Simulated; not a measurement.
`BSBS` + `CC(C)OB(O)Cl` → `CC(C)OBS` + `BSB(O)Cl`  (redistribution)

Computed with an electronic-structure code on PBE0-D4/def2-TZVP structures; ΔE is electronic, products minus reactants. CBS: MP2 limit from def2 TZ/QZ plus the TZ coupled-cluster correction, frozen cores. Functionals use def2-TZVPP. B3LYP here is the variant with VWN-RPA as its local correlation; programs differ in this. One conformer a species, not always the lowest.

```tsv
level	ΔE (kJ/mol)
ωB97X-V	15.0
ωB97M-V	15.7
PBE	11.6
B3LYP	13.3
SCS-MP2/def2-TZVPP	16.9
CCSD(T)/def2-TZVPP	17.0
SCS-MP2/def2-QZVPP	16.9
MP2/CBS(def2)	17.5
```

What does CCSD(T)/CBS give? (Estimate.)

Computed: +17.0 kJ/mol. The listed levels differ from it by -2.0, -1.3, -5.4, -3.7, -0.1, 0.0, -0.1, 0.5 kJ/mol.

Largest T1 diagnostic among the species: 0.015.

From PBE to PBE0 (25 % exact exchange), in def2-TZVPP and without D4, ΔE moves by +3.3 kJ/mol.

CCSD(T)/CBS has its own doubt, a few kJ/mol and more with outer-core shells, so smaller differences from it don't rank the levels.

Wall times of runs on species here: PBE0-D4/def2-TZVP vibrational analysis (2 runs), 89 s to 2.1 min each. They ran on 2 threads of Intel Xeon Platinum 8124M or Intel Xeon Platinum 8488C. Shared hosts; development build.
